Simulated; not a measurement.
Charge is removed step by step from the 7p up level of Mc, starting from [Rn] 5f14 6d10 7s2 7p(up 3, down 0). Calculated with a radial shooting solver on a logarithmic mesh with Libxc functionals: scalar-relativistic Kohn-Sham, PBEsol, spin-polarised, spherical densities, point nucleus.

removed (e)  E - E(0) (eV)  eigenvalue (eV)  E minus straight line (eV)
0                    0.000           -4.805                       0.000
0.25                 1.390           -6.332                      -0.596
0.5                  3.168           -7.916                      -0.803
0.75                 5.349           -9.550                      -0.609
1                    7.943          -11.228                       0.000

Removing the whole electron costs 7.943 eV by Delta-SCF, against 4.805 eV from minus the eigenvalue at the starting occupation. Slater's transition state (half an electron removed) gives 7.916 eV. Integrating minus the eigenvalue over the occupation (Janak's theorem) gives 7.949 eV. In this scalar-relativistic scheme the density is built from large components alone, so the theorem holds only approximately. The mean slope of the eigenvalue, de/dn, is 6.42 eV per electron.

Time and hardware: 5 timed runs behind this took 0.48 to 0.51 s of wall time each (median 0.49 s), on one thread (processor not recorded).
